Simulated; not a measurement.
W3+, 71 electrons, occupied as [Xe] 4f14 5d3 (the NIST ground configuration).

Calculated with a radial shooting solver on a logarithmic mesh with Libxc functionals: scalar-relativistic Kohn-Sham, SOGGA, spin-polarised, spherical densities, finite nucleus; open shells are filled with parallel spins first (spin-orbit coupling, left out, can overturn this in heavy ions); Fermi nuclear charge, rms radius 5.3658 fm.

Energy parts (eV):
| part | energy |
|---|---|
| total | -438998.96 |
| kinetic | 483512.27 |
| electron-nucleus | -1083390.82 |
| Hartree | 169495.42 |
| exchange-correlation | -8615.82 |

Orbitals (lengths in bohr, moments of r in powers of bohr):
orbital  occ.  eigenvalue (eV)   <1/r>      <r>       <r^4>
1s down     1        -69473.13   87.02  0.01835   5.825e-07
1s up       1        -69473.12   87.02  0.01835   5.825e-07
2s up       1        -12015.93   20.35  0.07760  0.00008762
2s down     1        -12015.78   20.35  0.07760  0.00008762
2p up       3        -10516.21   18.45  0.06945  0.00006876
2p down     3        -10516.09   18.45  0.06945  0.00006876
3s up       1        -2789.323   7.535   0.2012    0.003223
3s down     1        -2789.277   7.535   0.2012    0.003222
3p up       3        -2344.993   6.959   0.2014    0.003465
3p down     3        -2344.942   6.959   0.2014    0.003465
3d up       5        -1832.882   6.576   0.1824    0.002678
3d down     5        -1832.782   6.576   0.1824    0.002678
4s up       1        -598.0719   3.203   0.4497     0.07565
4s down     1        -597.9420   3.203   0.4497     0.07564
4p up       3        -452.2489   2.911   0.4781      0.1009
4p down     3        -452.1254   2.911   0.4781      0.1008
4d up       5        -267.2134   2.589   0.5115      0.1487
4d down     5        -267.0622   2.590   0.5113      0.1481
5s up       1        -108.4274   1.252    1.067       2.395
5s down     1        -106.9682   1.262    1.060       2.330
5p up       3         -72.5565   1.057    1.240       4.578
5p down     3         -70.5950   1.068    1.230       4.438
4f up       7         -62.2146   2.082   0.6085      0.5121
4f down     7         -61.8737   2.090   0.6043      0.4858
5d up       3         -32.0546  0.7329    1.747       20.60
5d down     0         -29.4879  0.7365    1.748       21.15

The highest occupied level is 5d up at -32.055 eV. The electron density at the nucleus is 1.514e+06 e/bohr^3 (large components only).

Timing: the calculation behind this needed 0.38 s of wall time on one thread of Arm Neoverse N1. The host was shared, so the time is rough.
